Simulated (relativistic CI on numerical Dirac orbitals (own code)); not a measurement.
## Rn2+: sensitivity of the levels to the model

Base calculation: Dirac-Coulomb-Breit CI, orbitals from a KLI potential per configuration, QED by a radiative potential, valence Slater integrals scaled by 0.85, P86 correlation energy added to each configuration.

Configuration list (outside the closed core [Xe] 4f14 5d10): 6s2 6p4, 6s2 6p3 6d, 6s 6p5, 6s2 6p3 6f, 6s2 6p3 7s, 6p6, 6s2 6p3 7p, 6s 6p4 6d, 6s2 6p3 5f, 6s2 6p3 8s, 6s2 6p3 7d, 6s2 6p3 8p, 6s2 6p3 9s, 6s2 6p3 5g, 6s2 6p3 8d, 6s 6p4 6f, 6s2 6p3 9p, 6s2 6p3 7f, 6s2 6p2 5f 6d, 6s2 6p2 6d 6f, 6s 6p4 7s, 6p5 7s, 6s 6p3 6d2, 6p5 6d, 6s2 6p2 6d2, 6s2 6p 6d3, 6s2 6p 6d2 6f, 6s2 6p 6d2 7s, 6s2 6p 6d2 7p, 6s 6p2 6d3, 6s2 6p2 5f2, 6s2 6p 5f2 6d, 6s2 6p 5f2 6f, 6s2 6p 5f2 7s, 6s2 6p 5f2 7p, 6s 6p2 5f2 6d, 6s2 6p2 7s2, 6s2 6p 6d 7s2, 6s2 6p 6f 7s2, 6s2 6p 7s2 7p, 6s 6p2 6d 7s2. Double excitations out of closed p, d and f shells are left out; levels of such configurations are missing from the list, as are those of other unlisted configurations, and high levels can miss mixing partners. These lack a partner that the ground configuration has and come out too high: 6s2 6p3 5f, 6s2 6p3 8s, 6s2 6p3 7d, 6s2 6p3 8p, 6s2 6p3 9s.

Variants: (1) self-excluded LDA correlation estimate; (2) Slater integrals left unscaled; (3) configuration mixing switched off; (4) QED terms removed. Shifts of the energy above 6s2 6p4 3P_2, in cm⁻¹, for the lowest level and the first level of each name with at least 55 % of one term (blank where a level changes its place among those of its configuration and J or its character, or is not in the variant):

```
           Level      Base     Δ(1)     Δ(2)     Δ(3)    Δ(4)
    6s2 6p4 3P_2       0.0      0.0      0.0      0.0     0.0
    6s2 6p4 3P_1   31791.8     +1.9   -572.2   +655.2   -16.1
    6s2 6p4 1D_2   37893.2     +4.1   +369.4  +1433.1   -13.9
6s2 6p3 6d 3F°_4  143739.8   +166.9   -804.1   +296.7   -14.5
 6s2 6p3 7p 3P_0  145395.8  +1798.6  +1903.7  -3290.3   -43.0
6s2 6p3 7s 3D°_3  146098.8   +709.8  +1260.4  -3383.7  -135.8
6s2 6p3 6d 3G°_5  146432.9   +161.6   -353.7   -283.3   -17.2
6s2 6p3 6d 1G°_4  146541.1   +159.7   -188.7   +138.4   -12.2
6s2 6p3 7s 3P°_0  155127.5   +732.6  +2297.8  -2351.4  -121.4
```

Correlation outside the listed configurations is missing or only estimated: errors of thousands of cm⁻¹ between configurations and terms are usual at this charge. Rates and lifetimes follow the computed energies and can be off by large factors. The fine structure of a lone outer electron comes out too small, for d and f at times inverted, and misplaced configurations move strength between like terms.

Ionisation energy from the two ground configurations alone: base 28.68 eV; self-excluded LDA correlation estimate 28.84 eV; Slater integrals left unscaled 28.67 eV. The NIST ASD value (semi-empirical) is 29.4 eV. The gap of more than 2 % comes from missing correlation, or from a tabulated value that is itself an estimate.

LS names give the leading component of a level, which can be under half, so a name can repeat, a term be missing and a line seem to break the LS rules.

Timing: 5 timed runs behind this needed 22 to 23 s of wall time each (median 23 s), on one thread of Arm Neoverse V2. The hosts were shared with other jobs.
